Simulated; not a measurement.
Input for the program:
Input:
```yaml
crystal:
  periodic: [false, false, false]
  atoms:
    - {symbol: F, position_ang: [0.01888970, 1.09187156, -0.24723650]}
    - {symbol: O, position_ang: [-0.02243225, -0.00276003, 0.56897714]}
    - {symbol: F, position_ang: [0.00105008, -1.08941820, -0.25852096]}
basis:
  gaussian:
    orbitals: def2-TZVPP
magnetization: {spin_polarized: false}
correlation: {method: mp2}
```

Task: What is the computed number of basis functions (MP2/def2-TZVPP)?

Result: 93

Task: What MP2 correlation energy does MP2/def2-TZVPP give?

Result: -0.7462 Eh

Task: What total energy does MP2/def2-TZVPP give?

Result: -274.3262 Eh
